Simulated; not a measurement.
All-electron atom: Ga3+ in [Ne] 3s1 3p6 3d10 4f1 (not the ground configuration).

Method: Dirac Kohn-Sham, LDA (Slater exchange, Perdew-Wang correlation), spin-unpolarised, spherical densities, point nucleus; open shells are shared between the two j in proportion to 2j + 1; computed with a radial shooting solver on a logarithmic mesh with Libxc functionals.

Energy parts (hartree):
| part | energy |
|---|---|
| total | -1932.42306 |
| kinetic | 1969.86181 |
| electron-nucleus | -4614.82219 |
| Hartree | 783.45159 |
| exchange-correlation | -70.91428 |

Orbitals (lengths in bohr, moments of r in powers of bohr; r(max) is where P^2 peaks; r(90%) holds 90 % of the orbital's charge):
orbital      occ.  eigenvalue (hartree)  r(90%)   r(max)       <r^4>      <r>
1s1/2           2             -377.2784  0.0870  0.03183  0.00002611  0.04866
2s1/2           2             -48.28618   0.338   0.1827    0.005460   0.2179
2p1/2           2             -43.03616   0.309   0.1444    0.003849   0.1884
2p3/2           4             -42.02014   0.313   0.1473    0.004093   0.1919
3s1/2           1              -7.33626   0.968   0.5636      0.3755   0.6474
3p1/2           2              -5.62669    1.02   0.5588      0.4599   0.6630
3p3/2           4              -5.48958    1.03   0.5671      0.4882   0.6732
3d3/2           4              -2.58501    1.24   0.5213       1.052   0.7389
3d5/2           6              -2.56614    1.24   0.5240       1.075   0.7431
4f5/2    0.428571              -0.42920    6.34    3.897       667.8    4.351
4f7/2    0.571429              -0.42918    6.34    3.897       667.9    4.351

The highest occupied level is 4f7/2 at -11.679 eV. The density falls to 0.001 e/bohr^3 at r = 4.51 bohr.

Cost: the run behind this needed 0.12 s (wall time) on one thread (processor not recorded).
